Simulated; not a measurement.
# Cost against result

Saddle point of CH7BO3, closed shell (CH₅BO₃ ([CH3][O][B]([OH])[OH]) + H₂ → BH₃O₂ ([OH][BH][OH]) + CH₄O ([CH3][OH]); bonds formed: B1–H7, O2–H6; bonds broken: B1–O2, H6–H7), PBE0-D4/def2-TZVP structure:

```
12
angstrom
B -0.1245 0.8788 0.2145
O 0.4260 -0.2797 -0.7074
C 0.1628 -1.6317 -0.3459
O -0.7839 0.3992 1.3317
O -0.6992 1.9317 -0.4765
H 1.2467 0.3169 -0.0766
H 1.2365 1.1778 0.5527
H 0.7939 -2.2724 -0.9621
H 0.3695 -1.8062 0.7121
H -0.8861 -1.8563 -0.5389
H -1.4937 0.9905 1.5885
H -0.2479 2.1515 -1.2921
```

Barriers are electronic and count from the start structure reached by relaxing down the imaginary mode.

Computed with an electronic-structure code (basis: as named in each row); correlated methods freeze the cores. B3LYP uses VWN-RPA correlation. Extrapolation: Hartree–Fock as exp(−7.88 √X), correlation as X^−2.97.

Times are rough, for one single point on 8 threads of a shared host (Intel Xeon 6975P-C).

The estimate by CCSD(T) at an estimated basis limit (MP2 extrapolated from triple and quadruple zeta, plus CCSD(T) − MP2 in triple zeta) is 56.10 kcal/mol.

| method | basis | time (s) | barrier (kcal/mol) | method less estimate |
| --- | --- | --- | --- | --- |
| HF | STO-3G | under 1 | 86.60 | 30.50 |
| PBE-D4 | STO-3G | under 1 | 61.29 | 5.18 |
| SPW92 | def2-SVP | under 1 | 36.78 | -19.32 |
| B3LYP-D4 | 6-31G | under 1 | 57.90 | 1.79 |
| PBE-D4 | def2-SVP | under 1 | 45.03 | -11.07 |
| PBE0-D4 | def2-SVP | under 1 | 48.66 | -7.44 |
| SPW92 | def2-TZVPP | under 1 | 39.51 | -16.59 |
| PBE-D4 | def2-TZVPP | under 1 | 47.73 | -8.37 |
| BLYP-D4 | def2-TZVPP | under 1 | 53.50 | -2.60 |
| PBE0-D4 | def2-TZVPP | under 1 | 51.02 | -5.09 |
| B3LYP-D4 | def2-TZVPP | under 1 | 55.52 | -0.58 |
| BHLYP-D4 | def2-TZVPP | under 1 | 59.56 | 3.46 |
| wB97M-V | def2-SVP | 1 | 50.53 | -5.57 |
| CAM-B3LYP-D4 | def2-TZVPP | 1 | 55.41 | -0.69 |
| r2SCAN-D4 | def2-TZVPP | 1 | 51.06 | -5.05 |
| r2SCAN0-D4 | def2-TZVPP | 1 | 53.22 | -2.88 |
| CCSD(T) | def2-SVP | 2 | 55.93 | -0.18 |
| B2PLYP | def2-TZVPP | 2 | 56.12 | 0.02 |
| PBE-QIDH | def2-TZVPP | 2 | 53.62 | -2.48 |
| RPA on PBE | def2-TZVPP | 2 | 55.17 | -0.93 |
| B97M-V | def2-TZVPP | 2 | 54.03 | -2.07 |
| wB97X-V | def2-TZVPP | 2 | 54.40 | -1.70 |
| wB97M-V | def2-TZVPP | 2 | 54.17 | -1.93 |
| MP2 | def2-QZVPP | 8 | 54.98 | -1.12 |
| CCSD(T) | def2-TZVPP | 23 | 55.49 | -0.61 |

All methods are single points on the PBE0-D4 structures.

No T1 diagnostic of these runs exceeds 0.013.

Labels in which every atom is bracketed show which atoms are joined, not bond orders.
